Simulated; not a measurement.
Values are calculated unless marked as measured or tabulated.
Species: In. Configuration: [Kr] 4d10 5s2 6s1 (not the ground configuration). Level of theory: scalar-relativistic Kohn-Sham, OLYP, spin-unpolarised, spherical densities, point nucleus (a radial shooting solver on a logarithmic mesh with Libxc functionals).

X-ray form factor f0, the Fourier transform of the density (f0(0) = 49):

| sin(theta)/lambda (1/angstrom) | f0 (electrons) |
|---|---|
| 0.05 | 47.507 |
| 0.1 | 45.271 |
| 0.15 | 42.684 |
| 0.2 | 39.757 |
| 0.25 | 36.839 |
| 0.3 | 34.083 |
| 0.4 | 29.259 |
| 0.5 | 25.456 |
| 0.6 | 22.584 |
| 0.8 | 18.737 |
| 1 | 16.035 |
| 1.25 | 13.087 |
| 1.5 | 10.511 |
| 2 | 7.104 |

Timing: the calculation behind this took 0.19 s of wall time on one thread (processor not recorded).
